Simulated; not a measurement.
Species: Md10+. Configuration: [Xe] 4f14 5d10 5f7 6s1 6p5 (not the ground configuration). Calculated with a radial shooting solver on a logarithmic mesh with Libxc functionals: scalar-relativistic Kohn-Sham, PBEsol, spin-polarised, spherical densities, finite nucleus; open shells are filled with parallel spins first (spin-orbit coupling, left out, can overturn this in heavy ions); Fermi nuclear charge, rms radius 5.89 fm (estimated from 0.836 A^(1/3) + 0.57 fm).

Unscreened Slater integrals over Kohn-Sham orbitals (cm^-1). They are taken over the spin-up orbitals.

integral,value
"F0(6p,6p)",152400
"F2(6p,6p)",84300
"F0(6p,5f)",174050
"F2(6p,5f)",76025
"G2(6p,5f)",39496
"G4(6p,5f)",31639
"F0(6p,6s)",162720
"G1(6p,6s)",102390
"F0(6p,5d)",181980
"F2(6p,5d)",66596
"G1(6p,5d)",19160
"G3(6p,5d)",19060
"F0(5f,5f)",224830
"F2(5f,5f)",116010
"F4(5f,5f)",77573
"F6(5f,5f)",57685
"F0(5f,6s)",193820
"G3(5f,6s)",53838
"F0(5f,5d)",246330
"F2(5f,5d)",124770
"F4(5f,5d)",83105
"G1(5f,5d)",153590
"G3(5f,5d)",96479
"G5(5f,5d)",69505
"F0(6s,6s)",177030
"F0(6s,5d)",205230
"G2(6s,5d)",36443
"F0(5d,5d)",276440
"F2(5d,5d)",146600
"F4(5d,5d)",100460

Derived for the open shells (J is the average intra-shell exchange parameter used in DFT+U). 5f: F4/F2 = 0.669, F6/F2 = 0.497, J = (286 F2 + 195 F4 + 250 F6)/6435 = 9748 cm^-1. 6p: J = F2/5 = 16860 cm^-1.

Cost: the calculation behind this took 0.32 s (wall time) on one thread (processor not recorded).
